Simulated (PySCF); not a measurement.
Compound: C₇H₉N (charge +1 and doublet state).
Structure used (PBE0-D3(BJ)/def2-SVP), in Å, numbered top down from 1:
```
atom  x, y, z in Å
C1     2.2641   -0.0822    0.6116
C2     1.3873   -0.3283   -0.6173
C3    -0.0653   -0.0841   -0.3346
C4    -0.7194    1.0498   -0.8406
C5    -2.0676    1.2738   -0.5416
N6    -2.6145    0.3636    0.2201
C7    -2.1368   -0.7315    0.7556
C8    -0.7915   -0.9764    0.4738
H9     2.0039   -0.7566    1.4413
H10    3.3181   -0.2587    0.3560
H11    2.1718    0.9530    0.9710
H12    1.7085    0.3164   -1.4480
H13    1.5039   -1.3695   -0.9597
H14   -0.2050    1.7783   -1.4726
H15   -2.6553    2.1296   -0.8920
H16   -2.7803   -1.3749    1.3656
H17   -0.3359   -1.8782    0.8915
```

The hyperfine couplings belong to this conformer and change with its torsions.

As a line formula: `CCC1=CC=N[CH][CH+]1` [radical] (charge +1).

Computed with UKS B3LYP, IGLO-III on C N, pcH-1 on H, non-relativistic, mean-field spin-orbit, GIAO in PySCF. Isolated species at its PBE0-D3(BJ)/def2-SVP geometry (one conformer only). Stability of the SCF solution: not tested.

Mulliken spin populations: C1 -0.001, C2 +0.010, C3 -0.035, C4 +0.079, C5 -0.023, N6 +0.818, C7 -0.021, C8 +0.076, H9 0.000, H10 0.000, H11 0.000, H12 0.000, H13 -0.001, H14 +0.015, H15 +0.035, H16 +0.033, H17 +0.015.

Task: What dipolar couplings does the calculation give for H9, H10, H11, H12, H13, H14, H15, H16, H17?

Result: 
| atom | position | distance from N6 (Å) | T1 (MHz) | T2 | T3 |
| --- | --- | --- | --- | --- | --- |
| H9 | 6 bonds from N6 | 4.91 | -0.79 | -0.65 | 1.44 |
| H10 | 6 bonds from N6 | 5.97 | -0.46 | -0.33 | 0.78 |
| H11 | 6 bonds from N6 | 4.88 | -0.68 | -0.57 | 1.24 |
| H12 | 5 bonds from N6 | 4.63 | -1.32 | -0.57 | 1.89 |
| H13 | 5 bonds from N6 | 4.62 | -0.98 | -0.65 | 1.63 |
| H14 | 3 bonds from N6 | 3.27 | -4.89 | -2.74 | 7.63 |
| H15 | 2 bonds from N6 | 2.09 | -8.10 | -6.97 | 15.07 |
| H16 | 2 bonds from N6 | 2.09 | -8.08 | -6.95 | 15.03 |
| H17 | 3 bonds from N6 | 3.27 | -4.78 | -2.68 | 7.47 |

Task: Estimate them with point dipoles: put each population ρk at its nucleus, leave out the nucleus itself and the atom bound to it, and sum T = Σ [ρk/(2S)]·C·(3 n nᵀ − 1)/r³ with C = μ0 gₑ μB g_N μN/(4π h) = 79.06 MHz Å³.

Result: 
```csv
atom,T1 (MHz),T2,T3,"T3, computed",difference in T3 (%)
H9,-0.82,-0.70,1.51,1.44,+5
H10,-0.47,-0.43,0.90,0.78,+15
H11,-0.71,-0.67,1.38,1.24,+11
H12,-0.97,-0.80,1.77,1.89,-7
H13,-0.96,-0.64,1.60,1.63,-2
H14,-1.82,-1.76,3.59,7.63,-53
H15,-7.80,-6.25,14.05,15.07,-7
H16,-7.77,-6.27,14.04,15.03,-7
H17,-1.84,-1.78,3.62,7.47,-52
```

In T3 the estimate is closest for H13 (-2 %, 4.62 Å from N6) and worst for H14 (-53 %, 3.27 Å).

Task: If all the spin sat on N6, T∥ = 2C/r³. What distance does the computed T3 of H9 then imply?

Result: r = (2 × 79.06/1.44)^(1/3) = 4.78 Å, against 4.91 Å in the structure.

The SMILES draws the unpaired electron on C7; the largest computed Mulliken spin population is on N6 (0.82 against -0.02).

The PySCF run behind this (17 atoms in its input) needed 1.9 min of wall time on one thread (processor not recorded).
